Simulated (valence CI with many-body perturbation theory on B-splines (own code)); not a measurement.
Which ion has this spectrum?

A relativistic CI+MBPT calculation for an atom or ion with 50 electrons gives these levels (eV):

```
J  Parity       E     g
4    even   0.000  0.80
2    even   7.510  0.85
0    even  24.647      
5    even  43.408  0.95
4    even  47.497  0.94
1    even  49.633  0.29
6    even  50.463  0.96
7    even  51.165  0.97
3    even  51.628  0.93
8    even  51.637  0.98
2    even  52.207  0.79
3    even  53.312  1.07
2    even  55.398  1.25
5    even  58.145  1.03
```

The energies are calculated, and their last digits are not significant.

Problem. Which is it?
A. Rg61+
B. Fl64+
C. Ts67+
D. Mc65+

Solution. B. Fl64+, ground level (4f5/2^4) J=4.

Cost: the calculation behind this needed 85 s on one thread of Intel Xeon at 2.3 GHz. The host was shared, so the time is rough.
